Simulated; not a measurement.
Results of a calculation; reference values are marked as such.
Th2.25+, 87.75 electrons, occupied as [Rn] 5f0.25 6d1.5 (fractional occupations, a model configuration).

Code: a radial shooting solver on a logarithmic mesh with Libxc functionals. Model: scalar-relativistic Kohn-Sham, PBE, spin-unpolarised, spherical densities, finite nucleus; Fermi nuclear charge, rms radius 5.7848 fm.

Energy parts (hartree):
total: -26432.6356
kinetic: 30775.9665
electron-nucleus: -66582.8184
Hartree: 9827.1355
exchange-correlation: -452.9193

Orbitals (lengths in bohr, moments of r in powers of bohr; r(90%) holds 90 % of the orbital's charge):
orbital  occ.  eigenvalue (hartree)   <1/r>  r(90%)      <r>
1s          2             -4039.645   117.9  0.0261  0.01410
2s          2             -749.6112   27.78  0.0924  0.05924
2p          6             -627.8637   23.49  0.0897  0.05487
3s          2             -188.2784   10.26   0.224   0.1528
3p          6             -154.2630   9.045   0.234   0.1565
3d         10             -123.6385   8.413   0.220   0.1422
4s          2             -47.72426   4.469   0.475   0.3318
4p          6             -36.59553   3.953   0.515   0.3565
4d         10             -25.01885   3.570   0.549   0.3707
4f         14             -12.62456   3.221   0.576   0.3702
5s          2             -10.91289   1.993   0.985   0.6977
5p          6              -7.52205   1.724    1.12   0.7849
5d         10              -3.86064   1.419    1.35   0.9293
6s          2              -2.21356  0.8545    2.18    1.537
6p          6              -1.38840  0.6905    2.67    1.865
5f       0.25              -0.66408  0.8522    2.51    1.557
6d        1.5              -0.60673  0.4639    4.03    2.729

The highest occupied level is 6d at -16.510 eV. The density falls to 0.001 e/bohr^3 at r = 4.15 bohr. The electron density at the nucleus is 5.728e+06 e/bohr^3 (large components only). Summed over all electrons, <r^2> = 62.55 bohr^2, which gives a Langevin (diamagnetic) susceptibility term of -49.5 x 10^-6 cm^3/mol.

The run behind this took 0.16 s (wall time) on one thread (processor not recorded).
